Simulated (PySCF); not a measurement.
# Broadened absorption spectrum of Ti(CH2SiH3)4

Ti(CH2SiH3)4, C₄H₂₀Si₄Ti (singlet state).
SMILES: `[SiH3][CH2][Ti]([CH2][SiH3])([CH2][SiH3])[CH2][SiH3]`

The calculation used PySCF, TDDFT wB97X-D/def2-SVPD, vertical, gas phase, core orbitals frozen in the response. Geometry: PBE0-D3(BJ)/def2-SVP; no solvent, vibrations or thermal averaging.

Each state is given a Gaussian of 0.5 eV full width at half maximum, with ε(max) = 2.175×10⁸ f / Δν̃ (Δν̃ the width in cm⁻¹). The width is an assumption, not a result. The curve ends short of the highest state used, and states not computed would add to its high-energy end.

| E (eV) | ε (L mol⁻¹ cm⁻¹) |
| --- | --- |
| 3.07 | 0 |
| 3.11 | 0 |
| 3.15 | 0 |
| 3.19 | 1 |
| 3.23 | 1 |
| 3.27 | 2 |
| 3.31 | 4 |
| 3.35 | 6 |
| 3.39 | 10 |
| 3.43 | 15 |
| 3.47 | 21 |
| 3.51 | 30 |
| 3.55 | 42 |
| 3.59 | 57 |
| 3.63 | 76 |
| 3.67 | 98 |
| 3.71 | 125 |
| 3.75 | 155 |
| 3.79 | 189 |
| 3.83 | 225 |
| 3.87 | 263 |
| 3.91 | 298 |
| 3.95 | 331 |
| 3.99 | 357 |
| 4.03 | 375 |
| 4.07 | 383 |
| 4.11 | 380 |
| 4.15 | 367 |
| 4.19 | 346 |
| 4.23 | 319 |
| 4.27 | 290 |
| 4.31 | 265 |
| 4.35 | 247 |
| 4.39 | 241 |
| 4.43 | 249 |
| 4.47 | 275 |
| 4.51 | 321 |
| 4.55 | 385 |
| 4.59 | 469 |
| 4.63 | 571 |
| 4.67 | 689 |
| 4.71 | 822 |
| 4.75 | 971 |
| 4.79 | 1134 |

Task: Where are the band maxima, and which computed states make them?

Result: 304 nm (4.08 eV), ε about 380, made up of S5 (40%) and S6 (42%) (ε in L mol⁻¹ cm⁻¹; maxima over ε = 5, shares over 10%). At its high-energy end, 4.79 eV, the curve is still rising (ε about 1100, from S8, S9 and S10). The states used: S1 3.82 eV (f 0.0007); S2 3.83 eV (f 0.0006); S3 3.85 eV (f 0.0000); S4 4.07 eV (f 0.0006); S5 4.10 eV (f 0.0028); S6 4.10 eV (f 0.0030); S7 4.74 eV (f 0.0001); S8 4.77 eV (f 0.0081); S9 5.02 eV (f 0.0097); S10 5.03 eV (f 0.010); S11 5.15 eV (f 0.0000); S12 5.23 eV (f 0.0001); S13 5.37 eV (f 0.010); S14 5.38 eV (f 0.048); S15 5.39 eV (f 0.047).

Task: Coming from long wavelengths, where does ε first pass 100 L mol⁻¹ cm⁻¹?

Result: At about 338 nm (3.67 eV), 0.15 eV below S1.

Task: On this curve, what absorbance would a 10⁻⁴ mol/L sample give at 365 nm over a 1 cm path?

Result: 365 nm is 3.397 eV, where ε is about 10 L mol⁻¹ cm⁻¹, so A = ε c l ≈ 0.001 (Beer–Lambert, with the gas-phase spectrum and the assumed width).

Task: What would ε be at 4.08 eV, the highest of these maxima, with half the width (0.25 eV)?

Result: About 690 L mol⁻¹ cm⁻¹ against 383, a factor of about 1.8; a lone state at its own centre would give exactly 2.

Time: 6.3 min wall, 13 min CPU (with the writing of density and orbital grids); peak memory 3.3 GiB. Hardware: 2 threads of an Intel Xeon Platinum 8259CL at 2.50 GHz, no GPU, shared host.
